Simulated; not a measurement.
Born–Oppenheimer molecular dynamics of C5H9NS (16 atoms, charge 0, multiplicity 1). It starts from a relaxed structure.

All numbers below come from an electronic-structure code, RKS LDA/STO-3G.

```
ensemble                      : NVE (velocity Verlet)
time step                     : 0.25 fs
steps asked                   : 300
starting velocities drawn for : 1000 K
masses                        : H 2.014 u
seed                          : 589899
```

First frame:

```xyz
16
Properties=species:S:1:pos:R:3
C -2.526 1.562 0.643
C -1.634 0.759 0.459
N -0.593 -0.100 0.190
C -0.914 -1.471 -0.280
C 0.602 -0.033 1.095
S 2.070 -0.687 0.259
C 2.023 0.495 -1.112
H -3.319 2.276 0.808
H 0.073 -1.925 -0.513
H -1.432 -2.081 0.489
H -1.540 -1.416 -1.189
H 0.452 -0.636 2.018
H 0.709 1.034 1.381
H 2.444 1.478 -0.836
H 0.967 0.630 -1.409
H 2.595 0.091 -1.960
```

**Question.** How far do the bonds stretch over the last three quarters of this one trajectory? (Pairs bonded in most of those frames.)

**Answer.** 
```
  bond  mean (Å)  spread (Å)  shortest  longest
 C1–C2     1.219       0.012      1.20     1.24
 C1–H8     1.084       0.026      1.04     1.13
 C2–N3     1.372       0.017      1.34     1.41
 N3–C4     1.497       0.021      1.46     1.54
 N3–C5     1.501       0.013      1.48     1.54
 C4–H9     1.110       0.023      1.07     1.14
C4–H10     1.110       0.006      1.10     1.12
C4–H11     1.109       0.022      1.07     1.14
 C5–S6     1.821       0.022      1.78     1.86
C5–H12     1.128       0.061      1.03     1.22
C5–H13     1.121       0.044      1.05     1.19
 S6–C7     1.828       0.097      1.69     1.98
C7–H14     1.106       0.025      1.07     1.15
C7–H15     1.110       0.030      1.05     1.16
C7–H16     1.112       0.014      1.09     1.14
```

Mean temperature of the second half: 485 K. The conserved energy stayed within 0.12 meV per atom of its start (net change 0.056 meV per atom), so the integration is sound. The temperature averaged 0.48 of the 1000 K drawn at the start: a run that starts near a minimum puts about half its kinetic energy into the potential. A run of 0.075 ps of so small a system gives no equilibrium averages. Limits of this set-up: minimal basis.

Time of the run: 17 min on 1 CPU thread of a shared host.
